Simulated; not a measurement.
Stretching the Zn1–Br3 bond in BrHZn (SMILES [ZnH][Br]) (multiplicity 1 held, fragments rigid). Energies count from the point at 2.258 Å.
Geometry at that point (charge 0, multiplicity 1):
```csv
atom,x (Å),y (Å),z (Å)
Zn,0.0000,0.0000,-1.1743
H,0.0000,0.0000,-2.6979
Br,0.0000,0.0000,1.0836
```

R- and RO- levels are restricted; in cc, def2 and unpolarised 6-31G sets they are followed outwards from rest. U- levels take the lowest unrestricted solution at each point, which mixes spins at long bonds. Active spaces are followed from a long bond inwards. Levels need not reach the same state.

Cores are frozen in the correlated methods. Filled d and f shells under p-block atoms count as core.

Codes used: unnamed code (Gaussian basis) for Hartree–Fock, density functionals and correlated methods.

```tsv
level	energy at R = 7.225 Å (kcal/mol)
R-HF/def2-SVP	142.76
U-HF/def2-SVP	80.74
R-MP2/def2-SVP	(withheld)
U-CCSD/def2-SVP	95.66
U-CCSD(T)/def2-SVP	96.64
R-CCSDT/def2-SVP	97.16
FIC-NEVPT4(SD) on CASSCF(6,4)/def2-SVP	96.61
FIC-MRCISD on CASSCF(6,4)/def2-SVP	96.18
FIC-MRCISD+Q on CASSCF(6,4)/def2-SVP	96.93
```

Task: What belongs in the gaps?

Result: 
- R-MP2/def2-SVP, energy at R = 7.225 Å (kcal/mol): 126.07

Doubts at one or more of the structures used: a restricted determinant that unrestricted orbitals would lower (R-HF/def2-SVP, R-MP2/def2-SVP, R-CCSDT/def2-SVP); a spin-contaminated determinant (U-HF/def2-SVP, U-CCSD/def2-SVP, U-CCSD(T)/def2-SVP); other coupled-cluster roots lie near (R-CCSDT/def2-SVP); T1 above 0.05 (R-CCSDT/def2-SVP); active orbitals that take no part (FIC-NEVPT4(SD) on CASSCF(6,4)/def2-SVP, FIC-MRCISD on CASSCF(6,4)/def2-SVP, FIC-MRCISD+Q on CASSCF(6,4)/def2-SVP).

The program is a quantum-chemistry and plane-wave code.
